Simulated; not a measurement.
Reaction (formal exchange of groups at the Si–C bond): `C[SiH2]N[SiH2]Cl` + SiH₄ → `[SiH3][SiH2]N[SiH2]Cl` + CH₄

Calculated with an electronic-structure code (gas phase, PBE0-D4/def2-TZVP geometries, no zero-point term in ΔE). CCSD(T)/CBS is the MP2 limit (def2-TZVPP, def2-QZVPP) plus CCSD(T) − MP2 in def2-TZVPP, frozen cores. This one scheme is used for every species. DFT in def2-TZVPP. Each species was taken in one conformer, which may not be the lowest.

```tsv
level	ΔE (kcal/mol)
r2SCAN	-0.2
CCSD/def2-TZVPP	1.5
```

(1) What does CCSD(T)/CBS give? (Best estimate.)

Largest T1 diagnostic among the species: 0.011.

Results:

(1) The program gave: +0.7 kcal/mol. The listed levels differ from it by -0.9, 0.8 kcal/mol.

From PBE to PBE0 (25 % exact exchange), in def2-TZVPP and without D4, ΔE moves by +0.8 kcal/mol. The D4 term adds −1.4 kcal/mol with B3LYP and −0.8 kcal/mol with PBE0; it sums over pairs of atoms, weighted by their polarisabilities, and B3LYP, whose exchange is more repulsive, gets the larger term.

B3LYP here is the variant with VWN-RPA as its local correlation; programs differ in this.

CCSD(T)/CBS has its own doubt, a few kJ/mol and more with outer-core shells, so smaller differences from it don't rank the levels.

Wall times of runs on species here (5 to 13 atoms): PBE0-D4/def2-TZVPP single point (4 runs), 0.25 to 8 s each; CCSD(T)/def2-TZVPP single point (4 runs), 0.55 s to 8.8 min each. They ran on 2 to 4 threads of Arm Neoverse V1 (where recorded). Some hosts were shared with other jobs. The program was a development build.
